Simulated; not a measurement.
CH6FNO2Si (`CO[Si](N)(O)F`). The species carries charge 0 and has multiplicity 1.

Z-matrix (Å, degrees):
```
C
O 1 1.412
H 1 1.091 2 108.1
H 1 1.094 2 111.3 3 -119.5
H 1 1.094 2 111.0 3 119.0
Si 2 1.619 1 125.2 3 171.1
O 6 1.630 2 106.2 1 -47.9
N 6 1.691 2 113.5 1 -172.1
F 6 1.595 2 109.5 1 70.6
H 7 0.958 6 117.0 2 -179.8
H 8 1.007 6 119.6 2 -86.7
H 8 1.006 6 120.5 2 58.8
```

Problem. What are the harmonic wavenumbers in cm⁻¹ at PBE0-D4/def2-TZVP (finite differences of forces, unscaled)? (An estimate is asked.)

Solution. Computed: 60, 81, 157, 181, 221, 273, 340, 358, 375, 413, 426, 728, 814, 819, 930, 946, 982, 1159, 1185, 1223, 1482, 1498, 1500, 1583, 3033, 3102, 3128, 3618, 3710, 3931.

Problem. Is this a minimum?

Solution. Yes, all 30 modes are real.

Problem. Give the ideal-gas thermochemistry at 298.15 K and 1 bar (rigid rotor, harmonic oscillator; point group C1, symmetry number 1).

Solution. Zero-point energy 228.8 kJ/mol; H(298) − E = 254.2 kJ/mol; entropy 378.2 J/(mol·K), of which translation 167.6, rotation 113.9, vibration 96.7; G(298) − E = 141.4 kJ/mol. Modes under 100 cm⁻¹ are hindered rotations or soft bends, so the harmonic entropy is rough.

Problem. And at 400, 500, 600, 800 and 1000 K?

Solution. 
```
T (K)  H − E (kJ/mol)  S (J/mol/K)  G − E (kJ/mol)
  400           268.5        419.4           100.8
  500           284.6        455.1            57.0
  600           302.2        487.2             9.9
  800           341.0        542.8           -93.3
 1000           383.3        590.0          -206.7
```

Wall-clock times of runs on this molecule (12 atoms): PBE0-D4/def2-TZVP relaxation, 51 s; PBE0-D4/def2-TZVP vibrational analysis, 3.7 min. They ran on 4 threads of Intel Xeon Platinum 8259CL. The hosts were shared with other jobs. The program was a development build.
